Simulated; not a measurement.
Steps of a relaxation of CH6AlGaS (`[CH3][AlH][S][GaH2]`) with RKS PBE0-D4/def2-TZVP.

```sh
$ dft run in.yaml --threads 4 --pin off --events-out ev --progress --plain --max-ram 10444MiB
```

```yaml
crystal:
  periodic: [false, false, false]
  atoms:
    - {symbol: C, position_ang: [0.133540, 2.181880, -0.819530]}
    - {symbol: Al, position_ang: [0.138160, 0.227630, -0.558580]}
    - {symbol: S, position_ang: [1.021830, -0.579660, 1.301400]}
    - {symbol: Ga, position_ang: [-0.173590, -2.436030, 1.345220]}
    - {symbol: H, position_ang: [-0.308350, 2.490280, -1.770750]}
    - {symbol: H, position_ang: [1.159070, 2.570270, -0.796700]}
    - {symbol: H, position_ang: [-0.407300, 2.703610, -0.020470]}
    - {symbol: H, position_ang: [-0.363230, -0.881520, -1.523630]}
    - {symbol: H, position_ang: [-1.489800, -2.709130, 0.516330]}
    - {symbol: H, position_ang: [0.289680, -3.567330, 2.326710]}
basis:
  gaussian: {orbitals: def2-TZVP}
hamiltonian: {xc: pbe0, dispersion: d4}
relax: {f_tol: 0.005, max_steps: 150}
```

Positions (Å) and forces (eV/Å) along the path, 14 of 43 steps:

```xyz
10
step=1 energy=-70932.8836 eV
C     0.134    2.182   -0.820    0.025   -0.185   -0.025
Al    0.138    0.228   -0.559    0.249    0.539    0.541
S     1.022   -0.580    1.301   -0.252   -0.013   -0.194
Ga   -0.174   -2.436    1.345   -0.093   -0.293    0.065
H    -0.308    2.490   -1.771   -0.007   -0.061   -0.008
H     1.159    2.570   -0.797   -0.029   -0.062    0.014
H    -0.407    2.704   -0.020    0.031   -0.144   -0.018
H    -0.363   -0.882   -1.524   -0.220   -0.159   -0.398
H    -1.490   -2.709    0.516    0.177    0.277   -0.048
H     0.290   -3.567    2.327    0.119    0.101    0.070
10
step=3 energy=-70932.9562 eV
C     0.147    2.155   -0.813    0.061   -0.019    0.007
Al    0.103    0.227   -0.548   -0.004    0.020    0.004
S     0.970   -0.586    1.297   -0.011    0.019   -0.035
Ga   -0.156   -2.479    1.376   -0.053   -0.039   -0.025
H    -0.258    2.455   -1.783   -0.001   -0.007    0.013
H     1.173    2.532   -0.742   -0.033    0.002    0.002
H    -0.427    2.661   -0.030    0.004    0.005   -0.011
H    -0.481   -0.792   -1.614   -0.019    0.013    0.023
H    -1.417   -2.626    0.454    0.068   -0.029    0.027
H     0.345   -3.546    2.403   -0.012    0.035   -0.005
10
step=9 energy=-70932.9856 eV
C     0.229    2.182   -0.846    0.010   -0.001    0.009
Al   -0.116    0.305   -0.466   -0.014   -0.005   -0.010
S     0.827   -0.556    1.313    0.012    0.000    0.004
Ga   -0.061   -2.575    1.334   -0.043    0.018    0.008
H     0.049    2.438   -1.893   -0.005   -0.014    0.006
H     1.255    2.462   -0.591   -0.006    0.007    0.005
H    -0.432    2.812   -0.238    0.011   -0.003   -0.010
H    -1.051   -0.620   -1.352    0.004    0.014    0.003
H    -1.079   -2.962    0.215    0.011   -0.020   -0.007
H     0.378   -3.487    2.524    0.021    0.004   -0.008
10
step=10 energy=-70932.9862 eV
C     0.238    2.184   -0.844   -0.009   -0.029   -0.001
Al   -0.138    0.313   -0.470    0.026    0.042    0.027
S     0.793   -0.549    1.312    0.012   -0.016    0.025
Ga   -0.064   -2.580    1.337   -0.003   -0.004    0.001
H     0.073    2.434   -1.895    0.004    0.017   -0.009
H     1.263    2.453   -0.576    0.009    0.009   -0.003
H    -0.424    2.820   -0.248   -0.005    0.016   -0.003
H    -1.083   -0.590   -1.358   -0.038   -0.041   -0.030
H    -1.067   -3.008    0.218    0.002    0.006   -0.006
H     0.409   -3.477    2.526    0.002    0.000   -0.001
10
step=12 energy=-70932.9870 eV
C     0.241    2.182   -0.848    0.001    0.001    0.000
Al   -0.146    0.319   -0.446   -0.002    0.000    0.000
S     0.794   -0.549    1.330    0.000    0.000    0.000
Ga   -0.058   -2.583    1.330    0.000    0.000   -0.001
H     0.105    2.410   -1.909    0.001   -0.001    0.001
H     1.258    2.460   -0.560   -0.001    0.000    0.001
H    -0.439    2.835   -0.288    0.000    0.000   -0.003
H    -1.115   -0.584   -1.317   -0.002   -0.001    0.001
H    -1.054   -2.998    0.200    0.001    0.000    0.000
H     0.414   -3.493    2.509    0.001    0.000   -0.001
10
step=14 energy=-70932.9873 eV
C     0.244    2.182   -0.850   -0.002   -0.004    0.001
Al   -0.159    0.325   -0.434    0.003   -0.002   -0.005
S     0.792   -0.548    1.335   -0.002    0.000    0.000
Ga   -0.053   -2.585    1.326    0.003    0.001   -0.001
H     0.138    2.393   -1.918    0.001    0.001    0.006
H     1.253    2.461   -0.538   -0.004    0.002    0.000
H    -0.450    2.844   -0.321    0.003    0.000   -0.005
H    -1.145   -0.573   -1.291    0.000    0.004    0.004
H    -1.045   -2.999    0.193   -0.002    0.000    0.001
H     0.425   -3.500    2.499    0.000    0.000    0.000
10
step=25 energy=-70932.9882 eV
C     0.249    2.182   -0.849    0.011    0.056    0.010
Al   -0.170    0.334   -0.413    0.003   -0.005    0.005
S     0.854   -0.578    1.295   -0.007   -0.006   -0.008
Ga   -0.038   -2.595    1.314   -0.009    0.007   -0.003
H     0.310    2.333   -1.932   -0.001   -0.003    0.034
H     1.188    2.515   -0.398   -0.046   -0.017   -0.023
H    -0.544    2.845   -0.482    0.037   -0.034   -0.022
H    -1.224   -0.531   -1.221   -0.001    0.001    0.001
H    -1.104   -2.974    0.235    0.009    0.003    0.006
H     0.480   -3.531    2.452    0.003   -0.003    0.000
10
step=26 energy=-70932.9882 eV
C     0.248    2.183   -0.849    0.012    0.054    0.013
Al   -0.167    0.334   -0.414   -0.001   -0.012    0.005
S     0.867   -0.585    1.283   -0.006   -0.004   -0.001
Ga   -0.039   -2.597    1.316   -0.003    0.009   -0.018
H     0.328    2.331   -1.931   -0.002   -0.002    0.034
H     1.177    2.524   -0.382   -0.048   -0.017   -0.025
H    -0.557    2.843   -0.500    0.040   -0.034   -0.022
H    -1.227   -0.528   -1.218    0.000    0.003    0.001
H    -1.115   -2.969    0.245    0.006    0.001    0.010
H     0.484   -3.536    2.449    0.001    0.002    0.002
10
step=27 energy=-70932.9883 eV
C     0.248    2.183   -0.848    0.008    0.044    0.009
Al   -0.166    0.333   -0.414   -0.001   -0.003    0.007
S     0.877   -0.589    1.276   -0.007   -0.008   -0.008
Ga   -0.037   -2.597    1.313   -0.007    0.011   -0.002
H     0.345    2.326   -1.929   -0.001   -0.001    0.032
H     1.168    2.530   -0.368   -0.041   -0.015   -0.023
H    -0.566    2.839   -0.515    0.037   -0.029   -0.019
H    -1.233   -0.525   -1.214    0.002    0.001    0.002
H    -1.124   -2.964    0.253    0.008    0.001    0.004
H     0.489   -3.536    2.445    0.003   -0.002   -0.002
10
step=34 energy=-70932.9889 eV
C     0.251    2.183   -0.848   -0.005   -0.011    0.004
Al   -0.187    0.344   -0.392   -0.001    0.001   -0.001
S     0.897   -0.600    1.259   -0.002    0.001   -0.004
Ga   -0.026   -2.602    1.303   -0.003   -0.004   -0.003
H     0.473    2.279   -1.916    0.003    0.000   -0.001
H     1.106    2.562   -0.284    0.003    0.006   -0.002
H    -0.602    2.839   -0.647   -0.001    0.003    0.001
H    -1.296   -0.494   -1.155    0.002    0.001    0.001
H    -1.153   -2.950    0.279    0.004    0.002    0.004
H     0.538   -3.561    2.400    0.000    0.001    0.000
10
step=36 energy=-70932.9889 eV
C     0.252    2.183   -0.848   -0.003    0.005   -0.013
Al   -0.193    0.346   -0.386   -0.003    0.003    0.008
S     0.902   -0.602    1.255   -0.002   -0.003   -0.008
Ga   -0.023   -2.605    1.300   -0.006    0.003    0.002
H     0.502    2.267   -1.911   -0.002    0.001    0.017
H     1.092    2.570   -0.268   -0.003    0.000   -0.004
H    -0.608    2.840   -0.678    0.010   -0.009   -0.002
H    -1.314   -0.485   -1.139    0.003    0.000   -0.001
H    -1.156   -2.949    0.282    0.005    0.001    0.001
H     0.547   -3.565    2.392    0.002   -0.002   -0.001
10
step=39 energy=-70932.9890 eV
C     0.252    2.183   -0.848   -0.001    0.011   -0.007
Al   -0.198    0.349   -0.381    0.001   -0.001   -0.001
S     0.904   -0.604    1.253    0.000   -0.001    0.000
Ga   -0.021   -2.606    1.298    0.000    0.002    0.001
H     0.519    2.259   -1.907   -0.003   -0.001    0.012
H     1.083    2.576   -0.258   -0.004   -0.003   -0.002
H    -0.611    2.841   -0.697    0.008   -0.007   -0.002
H    -1.324   -0.479   -1.129    0.000    0.000    0.001
H    -1.157   -2.949    0.284   -0.001   -0.001   -0.001
H     0.553   -3.569    2.386    0.001    0.000    0.000
10
step=41 energy=-70932.9890 eV
C     0.252    2.183   -0.848    0.000    0.009   -0.002
Al   -0.199    0.350   -0.379   -0.001    0.000   -0.001
S     0.907   -0.605    1.250    0.002   -0.001    0.001
Ga   -0.020   -2.606    1.297    0.001   -0.001    0.002
H     0.531    2.254   -1.904   -0.001    0.000    0.005
H     1.076    2.580   -0.251   -0.004   -0.003   -0.002
H    -0.614    2.840   -0.711    0.005   -0.004   -0.001
H    -1.330   -0.475   -1.122    0.000    0.000    0.000
H    -1.160   -2.948    0.286   -0.001    0.000   -0.001
H     0.557   -3.571    2.382    0.000    0.000    0.000
10
step=43 energy=-70932.9890 eV
C     0.252    2.183   -0.848    0.000   -0.001    0.002
Al   -0.200    0.351   -0.378   -0.001    0.001    0.001
S     0.914   -0.608    1.243    0.000   -0.001   -0.002
Ga   -0.019   -2.607    1.296   -0.003    0.000    0.003
H     0.550    2.250   -1.899    0.001    0.001   -0.001
H     1.063    2.585   -0.238   -0.001    0.000   -0.001
H    -0.619    2.837   -0.730    0.000    0.001    0.000
H    -1.337   -0.473   -1.115    0.001    0.000    0.000
H    -1.167   -2.944    0.293    0.002    0.000    0.000
H     0.563   -3.574    2.377    0.001    0.000   -0.001
```

It took 98 s on 4 threads of an AMD EPYC 9R14 on a shared host, with 0.6 GiB of host memory at the peak.
